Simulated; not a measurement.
Fractional charge and spin in the 6s shell of protactinium: the spin-up occupation runs from 0 to 1 and the spin-down occupation from 0 to 1; the fullest corner is Pa3+, [Xe] 4f14 5d10 5f(up 1, down 1) 6p6 6s(up 1, down 1). Calculated with a radial shooting solver on a logarithmic mesh with Libxc functionals: scalar-relativistic Kohn-Sham, LDA (Slater exchange, Perdew-Wang correlation), spin-polarised, spherical densities, point nucleus. Energy (eV) minus the two flat planes that join the four corners (they meet along the diagonal where the two added fractions sum to one electron); zero is where a piecewise linear energy would lie.

| down \ up | 0 | 0.25 | 0.5 | 0.75 | 1 |
|---|---|---|---|---|---|
| 0 | 0.000 | -1.275 | -1.695 | -1.268 | 0.000 |
| 0.25 | -1.275 | -1.648 | -1.175 | 0.138 | -1.218 |
| 0.5 | -1.695 | -1.175 | 0.183 | -1.128 | -1.618 |
| 0.75 | -1.268 | 0.138 | -1.128 | -1.573 | -1.208 |
| 1 | 0.000 | -1.218 | -1.618 | -1.208 | 0.000 |

Corners above the fullest one (they belong to Pa4+ and the next ion): (up 1, down 0) 74.589 eV, (up 0, down 1) 74.589 eV, (up 0, down 0) 163.17 eV. With half an added electron in each spin the energy lies 0.183 eV from the planes, and with half an added electron in spin up alone -1.695 eV. The planes are only a guide here: the flat-plane condition holds for ground states with one frontier orbital, while this shell lies below other occupied shells, so the corners above the fullest one are inner-hole states and not the ground states of those ions.

Run times: 15 timed runs behind this took 0.43 to 0.48 s of wall time each (median 0.46 s), on one thread (processor not recorded).
